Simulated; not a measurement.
Species: Cu2.25+. Configuration: [Ar] 3d(up 4.75, down 4) (fractional occupations, a model configuration).

Calculated with a radial shooting solver on a logarithmic mesh with Libxc functionals: non-relativistic Kohn-Sham, SCAN, spin-polarised, spherical densities, point nucleus; meta-GGA in the generalised Kohn-Sham scheme.

Energy parts (hartree):
part                       energy
total                 -1639.29366
kinetic                1638.16736
electron-nucleus      -3894.79263
Hartree                 683.85966
exchange-correlation    -66.52806

Orbitals (lengths in bohr, moments of r in powers of bohr; r(90%) holds 90 % of the orbital's charge):
| orbital | occ. | eigenvalue (hartree) | <r^4> | r(90%) | <r> |
|---|---|---|---|---|---|
| 1s up | 1 | -323.5519 | 0.00003595 | 0.0942 | 0.05292 |
| 1s down | 1 | -323.5518 | 0.00003595 | 0.0942 | 0.05292 |
| 2s up | 1 | -39.76164 | 0.007784 | 0.368 | 0.2383 |
| 2s down | 1 | -39.73728 | 0.007770 | 0.368 | 0.2382 |
| 2p up | 3 | -34.92359 | 0.005651 | 0.339 | 0.2078 |
| 2p down | 3 | -34.90579 | 0.005638 | 0.339 | 0.2077 |
| 3s up | 1 | -5.36989 | 0.5713 | 1.07 | 0.7176 |
| 3s down | 1 | -5.32794 | 0.5744 | 1.08 | 0.7184 |
| 3p up | 3 | -3.83833 | 0.7524 | 1.15 | 0.7463 |
| 3p down | 3 | -3.79640 | 0.7594 | 1.15 | 0.7476 |
| 3d up | 4.75 | -1.28881 | 2.624 | 1.53 | 0.8913 |
| 3d down | 4 | -1.24905 | 2.780 | 1.55 | 0.9005 |

The highest occupied level is 3d down at -33.988 eV. Summed over all electrons, <r^2> = 14.68 bohr^2, which gives a Langevin (diamagnetic) susceptibility term of -11.6 x 10^-6 cm^3/mol. The density falls to 0.001 e/bohr^3 at r = 2.82 bohr.

Run on one thread of a shared host, so times are rough (AMD EPYC 7R43 64-Core Processor): 0.12 s of CPU time, 0.12 s wall, 13 iterations on 2476 mesh points.
